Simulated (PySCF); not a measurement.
This PySCF input asks for the NMR shieldings of `C/N=C/C[As]1CC(=O)C1`, C6H10AsNO; the geometry comes from GFN2-xTB.

```python
import basis_set_exchange as bse
import numpy as np
from pyscf import gto, dft
from pyscf.prop import nmr

atoms = """
C     3.203527    0.356390    0.211352
N     1.831314    0.142227   -0.135511
C     1.339854   -1.015969   -0.142838
C    -0.087201   -1.165129   -0.508896
As   -0.741234    0.667289   -0.913557
C    -1.206799    1.228691    0.949294
C    -2.311143    0.225811    0.824557
O    -2.546293   -0.686170    1.582336
C    -2.704897    0.318231   -0.613471
H     3.734013   -0.571578    0.459223
H     3.696654    0.845376   -0.629032
H     3.243007    1.037909    1.061603
H     1.917443   -1.915382    0.113322
H    -0.183863   -1.825726   -1.376951
H    -0.646194   -1.625637    0.310787
H    -1.554477    2.260912    0.931101
H    -0.518967    1.065527    1.775717
H    -3.260754    1.224721   -0.848813
H    -3.213794   -0.558242   -1.010193
"""
names = dict.fromkeys(["C", "N", "As", "O", "H"], "pcSseg-1")
basis = {el: gto.basis.parse(bse.get_basis(n, elements=[el], fmt="nwchem")) for el, n in names.items()}
mol = gto.M(atom=atoms, basis=basis, charge=0, verbose=0)
mf = dft.RKS(mol, xc="PBE0")
mf.grids.level = 2
mf.grids.alignment = dft.numint.BLKSIZE   # the property module wants whole blocks of grid points
mf.conv_tol = 1e-9
mf.kernel()

calc = nmr.RKS(mf)   # GIAO
C = mf.mo_coeff
Co = C[:, mf.mo_occ > 0]
resp = mf.gen_response(singlet=True, hermi=2)
def vind(x):   # induced exchange potential for any number of trial vectors
    d = np.einsum("pi,xij,qj->xpq", C, 2 * x.reshape(-1, C.shape[1], Co.shape[1]), Co, optimize=True)
    return np.einsum("xpq,pi,qj->xij", resp(d - d.transpose(0, 2, 1)), C, Co, optimize=True).ravel()
mo1, _ = nmr.rhf.solve_mo1(calc, with_cphf=vind)
sigma = calc.kernel(mo1)
for i, s in enumerate(sigma):   # ppm
    w = np.linalg.eigvalsh((s + s.T) / 2)
    print("%2d %-2s iso %8.1f  s11 %8.1f  s22 %8.1f  s33 %8.1f" % (i, mol.atom_pure_symbol(i), w.mean(), *w))
```

Question: What are the results?

Answer: 
```
 0 C  iso    137.3  s11    111.7  s22    119.3  s33    181.0
 1 N  iso   -104.3  s11   -416.0  s22   -129.7  s33    232.8
 2 C  iso     16.6  s11    -78.0  s22     21.8  s33    105.9
 3 C  iso    146.5  s11    122.8  s22    137.1  s33    179.7
 4 As iso   1604.7  s11   1287.5  s22   1517.3  s33   2009.4
 5 C  iso    128.9  s11     73.0  s22    143.6  s33    170.2
 6 C  iso      1.2  s11    -93.8  s22     -3.0  s33    100.4
 7 O  iso   -174.1  s11   -529.7  s22   -303.4  s33    310.8
 8 C  iso    135.0  s11     85.0  s22    145.3  s33    174.6
 9 H  iso     28.6  s11     26.0  s22     26.7  s33     33.1
10 H  iso     27.9  s11     24.4  s22     26.7  s33     32.7
11 H  iso     27.9  s11     24.3  s22     27.1  s33     32.3
12 H  iso     23.6  s11     22.6  s22     23.1  s33     25.0
13 H  iso     29.3  s11     25.3  s22     26.8  s33     35.7
14 H  iso     29.4  s11     24.6  s22     29.6  s33     34.1
15 H  iso     28.3  s11     24.5  s22     25.6  s33     34.9
16 H  iso     29.1  s11     23.6  s22     27.8  s33     35.7
17 H  iso     28.8  s11     24.9  s22     25.7  s33     35.9
18 H  iso     29.1  s11     24.3  s22     26.3  s33     36.7
```

These numbers come from an equivalent density-fitted implementation of the same equations, which agrees with the script to about 0.01 ppm for H and up to a few tenths of a ppm for heavy atoms, so last digits may differ.

Relativistic effects, spin–orbit coupling among them, are left out; they matter for As and for the light atoms bonded to it.

Size and cost of the density-fitted run: 227 basis functions, 93 s wall time on 1 thread of an Arm Neoverse N1, shared host; peak memory 1 GiB.
